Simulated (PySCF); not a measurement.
Ligand exchange on a metal centre used in film growth or etching (Nb Cl-CH3). All species are isolated molecules in the gas phase. One relaxed conformer stands for each flexible species; it need not be the lowest.

Level of theory: PySCF with PBE-D3(BJ)/def2-TZVP // BP86-D3(BJ)/def2-SVP. All candidates: neutral, multiplicity 1. 

```json
{
 "dipole_moment": "0.00 D",
 "LUMO": "-5.02 eV",
 "HOMO": "-7.85 eV"
}
```

Q: Name which member has these values.
A. [Nb(Cl)2(CH3)3]
B. [Nb(Cl)4(CH3)]
C. [Nb(Cl)5]
D. [Nb(Cl)(CH3)4]

A: C, [Nb(Cl)5]. The others give [Nb(Cl)(CH3)4]: 2.09 D, -3.42 eV, -6.35 eV; [Nb(Cl)4(CH3)]: 1.23 D, -4.63 eV, -7.54 eV; [Nb(Cl)2(CH3)3]: 1.53 D, -3.86 eV, -6.68 eV
